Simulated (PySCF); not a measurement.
**NMR parameters of Au(CO)(SMe)**

Au(CO)(SMe), C2H3AuOS.

Geometry:
```
atom   x (Å)   y (Å)   z (Å)
 Au1   0.472  -0.902   1.057
  C2   0.404  -1.019   2.985
  O3   0.354  -1.067   4.116
  S4   0.582  -0.814  -1.220
  C5  -0.317   0.717  -1.646
  H6  -1.364   0.685  -1.315
  H7  -0.303   0.790  -2.743
  H8   0.172   1.609  -1.233
```

GIAO calculations in PySCF on the PBE0-D3(BJ)/def2-SVP structure: isolated species, scalar relativity only through the core potential, equivalent atoms averaged; basis pcSseg-1 (def2-TZVP on Au).

Q: Give the isotropic shieldings (ppm) with B3LYP, PBE0.

A: 
```json
{"atoms": "S4", "environment": "sulfur bonded to C, Au", "B3LYP": "533", "PBE0": "582"}
{"atoms": "O3", "environment": "oxygen bonded to C", "B3LYP": "-28.6", "PBE0": "-26.7"}
{"atoms": "C2", "environment": "carbon bonded to Au, O", "B3LYP": "13.0", "PBE0": "16.8"}
{"atoms": "C5", "environment": "carbon bonded to S, 3 H", "B3LYP": "165.2", "PBE0": "171.3"}
{"atoms": "H6/H7/H8", "environment": "hydrogen on a carbon bonded to S", "B3LYP": "29.19", "PBE0": "29.12"}
{"atoms": "HOMO–LUMO gap (eV)", "environment": "–", "B3LYP": "3.56", "PBE0": "3.97"}
```

Q: And the chemical shifts, against references computed in the same way?

A: 
```
   atoms  nucleus, reference  B3LYP   PBE0
      S4            33S, CS2    -47    -86
      O3            17O, H2O  362.7  361.3
      C2            13C, TMS  166.2  167.6
      C5            13C, TMS   14.0   13.1
H6/H7/H8             1H, TMS   2.20   2.15
```

Q: Which part of the shielding of S4 depends on the functional?

A: Diamagnetic: B3LYP 1056, PBE0 1056 ppm; paramagnetic: B3LYP -524, PBE0 -474 ppm. The diamagnetic part, set mainly by inner electrons, hardly moves; the paramagnetic part goes with low-lying magnetically allowed excitations and carries the spread.

Au is described by an effective core potential, so it has no shielding of its own here; spin–orbit effects on the atoms bonded to it, which can be large, are absent, and the values of these neighbours are rough. Unscaled 17O shifts of doubly bonded oxygen tend to come out too high, by tens of ppm or more. Experimental scales use liquid or dissolved standards, which lie at an offset from isolated H2O (liquid H2O: subtract about 36 ppm).

Wall times with 8 atoms in the input: B3LYP/pcSseg-1 Au:def2-TZVP NMR shielding, 7.6 s; PBE0/pcSseg-1 Au:def2-TZVP NMR shielding, 7.8 s. They ran on one thread (processor not recorded). This isn't a like-for-like benchmark.
